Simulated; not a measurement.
The numbers below are computed, except where a source is named.
Cm III, configuration [Rn] 5f8.

Level of theory: scalar-relativistic Kohn-Sham, RPBE, spin-polarised, spherical densities, point nucleus; open shells are filled with parallel spins first (spin-orbit coupling, left out, can overturn this in heavy ions) (a radial shooting solver on a logarithmic mesh with Libxc functionals).

Energy parts (hartree):
| part | energy |
|---|---|
| total | -31226.1149 |
| kinetic | 37517.4066 |
| electron-nucleus | -79734.6662 |
| Hartree | 11502.1693 |
| exchange-correlation | -511.0247 |

Orbitals (lengths in bohr, moments of r in powers of bohr):
[
 {"orbital": "1s down", "occ.": "1", "eigenvalue (hartree)": "-4740.603", "<r^4>": "1.547e-07"},
 {"orbital": "1s up", "occ.": "1", "eigenvalue (hartree)": "-4740.603", "<r^4>": "1.547e-07"},
 {"orbital": "2s up", "occ.": "1", "eigenvalue (hartree)": "-901.4409", "<r^4>": "0.00002074"},
 {"orbital": "2s down", "occ.": "1", "eigenvalue (hartree)": "-901.4403", "<r^4>": "0.00002074"},
 {"orbital": "2p up", "occ.": "3", "eigenvalue (hartree)": "-736.1736", "<r^4>": "0.00001985"},
 {"orbital": "2p down", "occ.": "3", "eigenvalue (hartree)": "-736.1730", "<r^4>": "0.00001985"},
 {"orbital": "3s up", "occ.": "1", "eigenvalue (hartree)": "-231.0364", "<r^4>": "0.0007305"},
 {"orbital": "3s down", "occ.": "1", "eigenvalue (hartree)": "-231.0119", "<r^4>": "0.0007304"},
 {"orbital": "3p up", "occ.": "3", "eigenvalue (hartree)": "-185.6693", "<r^4>": "0.0009046"},
 {"orbital": "3p down", "occ.": "3", "eigenvalue (hartree)": "-185.6433", "<r^4>": "0.0009044"},
 {"orbital": "3d up", "occ.": "5", "eigenvalue (hartree)": "-149.1338", "<r^4>": "0.0007026"},
 {"orbital": "3d down", "occ.": "5", "eigenvalue (hartree)": "-149.1136", "<r^4>": "0.0007024"},
 {"orbital": "4s up", "occ.": "1", "eigenvalue (hartree)": "-60.66447", "<r^4>": "0.01443"},
 {"orbital": "4s down", "occ.": "1", "eigenvalue (hartree)": "-60.64896", "<r^4>": "0.01444"},
 {"orbital": "4p up", "occ.": "3", "eigenvalue (hartree)": "-45.88523", "<r^4>": "0.02056"},
 {"orbital": "4p down", "occ.": "3", "eigenvalue (hartree)": "-45.87271", "<r^4>": "0.02055"},
 {"orbital": "4d up", "occ.": "5", "eigenvalue (hartree)": "-31.98944", "<r^4>": "0.02550"},
 {"orbital": "4d down", "occ.": "5", "eigenvalue (hartree)": "-31.97548", "<r^4>": "0.02547"},
 {"orbital": "4f up", "occ.": "7", "eigenvalue (hartree)": "-17.58869", "<r^4>": "0.02743"},
 {"orbital": "4f down", "occ.": "7", "eigenvalue (hartree)": "-17.56554", "<r^4>": "0.02734"},
 {"orbital": "5s up", "occ.": "1", "eigenvalue (hartree)": "-14.09153", "<r^4>": "0.2476"},
 {"orbital": "5s down", "occ.": "1", "eigenvalue (hartree)": "-14.01500", "<r^4>": "0.2453"},
 {"orbital": "5p up", "occ.": "3", "eigenvalue (hartree)": "-9.44742", "<r^4>": "0.4156"},
 {"orbital": "5p down", "occ.": "3", "eigenvalue (hartree)": "-9.34632", "<r^4>": "0.4111"},
 {"orbital": "5d up", "occ.": "5", "eigenvalue (hartree)": "-4.82045", "<r^4>": "0.8275"},
 {"orbital": "5d down", "occ.": "5", "eigenvalue (hartree)": "-4.69695", "<r^4>": "0.8211"},
 {"orbital": "6s up", "occ.": "1", "eigenvalue (hartree)": "-2.48947", "<r^4>": "5.982"},
 {"orbital": "6s down", "occ.": "1", "eigenvalue (hartree)": "-2.36826", "<r^4>": "6.264"},
 {"orbital": "6p up", "occ.": "3", "eigenvalue (hartree)": "-1.39782", "<r^4>": "15.40"},
 {"orbital": "6p down", "occ.": "3", "eigenvalue (hartree)": "-1.30912", "<r^4>": "16.86"},
 {"orbital": "5f up", "occ.": "7", "eigenvalue (hartree)": "-0.66312", "<r^4>": "8.394"},
 {"orbital": "7s up", "occ.": "0", "eigenvalue (hartree)": "-0.56121", "<r^4>": "233.6"},
 {"orbital": "5f down", "occ.": "1", "eigenvalue (hartree)": "-0.54100", "<r^4>": "11.54"},
 {"orbital": "7s down", "occ.": "0", "eigenvalue (hartree)": "-0.53836", "<r^4>": "250.5"},
 {"orbital": "6d up", "occ.": "0", "eigenvalue (hartree)": "-0.49707", "<r^4>": "119.1"},
 {"orbital": "6d down", "occ.": "0", "eigenvalue (hartree)": "-0.45971", "<r^4>": "142.3"},
 {"orbital": "7p up", "occ.": "0", "eigenvalue (hartree)": "-0.37311", "<r^4>": "620.6"},
 {"orbital": "7p down", "occ.": "0", "eigenvalue (hartree)": "-0.35589", "<r^4>": "680.7"}
]

The highest occupied level is 5f down at -14.721 eV. The configuration is held as typed, so some empty levels lie below it. The density falls to 0.001 e/bohr^3 at r = 3.65 bohr.

The run behind this took 0.54 s (wall time) on one thread (processor not recorded).
